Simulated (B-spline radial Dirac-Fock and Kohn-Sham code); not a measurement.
## Auger decay of the 4d5/2 hole in Cf⁺

System: californium as Cf⁺, configuration [Rn] 5f10 7s1.

The run's input, task.json:

```json
{"items": [{
  "Z": 98,
  "q": 1,
  "cfg": [[1, 0, 2], [2, 0, 2], [2, 1, 6], [3, 0, 2], [3, 1, 6], [3, 2, 10], [4, 0, 2], [4, 1, 6], [4, 2, 10], [4, 3, 14], [5, 0, 2], [5, 1, 6], [5, 2, 10], [5, 3, 10], [6, 0, 2], [6, 1, 6], [7, 0, 1]],
  "A": 251,
  "rrms": 5.8435,
  "do": ["binding", "quiet", "decay"],
  "holes": ["K", "L1", "L2", "L3", "M1", "M2", "M3", "M4", "M5", "N1", "N2", "N3", "N4", "N5", "N6", "N7"]
}]}
```

Run with: `python xray_run.py task.json out`

These are calculated numbers from a B-spline atomic structure program; the model is independent-particle radiative and Coulomb Auger rates from relativistic LDA hole-state orbitals, with Dirac-Fock energies. Kinetic energies are configuration averages from the vacuum level; the two-hole energies are estimated from single-hole states.

```tsv
transition	kinetic energy (eV)	width (meV)	share (%)
N5-N6O2	21.15	57.0	0.9
N5-N7O2	36.72	942	14.3
N5-N6O3	106.1	110	1.7
N5-N7O3	122.0	829	12.6
N5-N6O4	225.8	55.2	0.8
N5-O1O3	227.3	22.3	0.3
N5-N6O5	238.4	747	11.3
N5-N7O4	241.3	826	12.5
N5-N7O5	254.5	1450	22.0
N5-O2O3	304.6	24.9	0.4
N5-N7P1	–	168	2.6
N5-N7P2	355.0	145	2.2
N5-O1O5	356.7	94.3	1.4
N5-N7P3	369.6	112	1.7
N5-N7O6	383.2	49.7	0.8
N5-N7O7	385.2	87.2	1.3
N5-O2O5	435.4	88.0	1.3
N5-O1O7	485.8	24.0	0.4
N5-O3O5	520.6	114	1.7
N5-O4O5	637.3	116	1.8
N5-O5O5	650.3	128	1.9
N5-O5O6	777.5	66.5	1.0
N5-O5O7	779.8	79.3	1.2
```

A dash stands for an energy that rests on an unreliable hole state.

Coster-Kronig rates are the weakest part of this model and often come out 1.5 to 2.5 times too large. The listed channels hold 96 % of the non-radiative rate. Summed by principal shells, of 6.59 eV in all: NNO 78.5 %, NOO 13.4 %, NNP 7.0 %, NOP 0.9 %.
